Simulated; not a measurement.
Program: an electronic-structure code.

Input:

```yaml
crystal:
  periodic: [false, false, false]
  atoms:
    - { symbol: Si, position_ang: [-0.9196, -0.1864, 0.5133] }
    - { symbol: C, position_ang: [0.8811, 0.9642, 0.9201] }
    - { symbol: O, position_ang: [-0.2923, -1.262, -0.5457] }
    - { symbol: C, position_ang: [0.1967, -1.136, -1.8444] }
    - { symbol: H, position_ang: [-1.7826, 0.6868, -0.2672] }
    - { symbol: H, position_ang: [-1.1782, -1.2086, 1.4987] }
    - { symbol: H, position_ang: [-0.2819, 1.1792, 1.6589] }
    - { symbol: F, position_ang: [-1.4265, 1.0451, 2.011] }
    - { symbol: H, position_ang: [1.2012, 1.7464, 1.6206] }
    - { symbol: H, position_ang: [1.052, 1.3732, -0.0707] }
    - { symbol: H, position_ang: [1.5565, 0.1319, 1.0828] }
    - { symbol: H, position_ang: [-0.0293, -2.0536, -2.3932] }
    - { symbol: H, position_ang: [1.2823, -0.9932, -1.8215] }
    - { symbol: H, position_ang: [-0.2594, -0.2869, -2.3627] }
magnetization:
  spin_polarized: true
basis:
  gaussian: { orbitals: "6-31G" }
hamiltonian:
  xc: blyp
md:
  timestep: 0.5
  n_steps: 25
  ensemble: nve
  temperature: 100.0
  initial_velocities: maxwell_boltzmann
  seed: 728459
  friction: 0.01
```

Run as:

```bash
$ dft run input.yaml --threads 1 --pin off --max-ram 2048MiB --backend cpu --events-out ev --progress --plain --runs-dir out
```

Question: What does the program answer?

Answer: The input was rejected before any iteration.

```
Error: invalid value for `md.friction`: only applies to ensemble: nvt_langevin or npt_langevin — drop it or switch ensemble
```

Cost: the BLYP/6-31G dynamics run behind this (14 atoms in its input) lasted 0.02 s of wall time on one thread of Arm Neoverse V2. The host was shared with other jobs. The program was a development build.
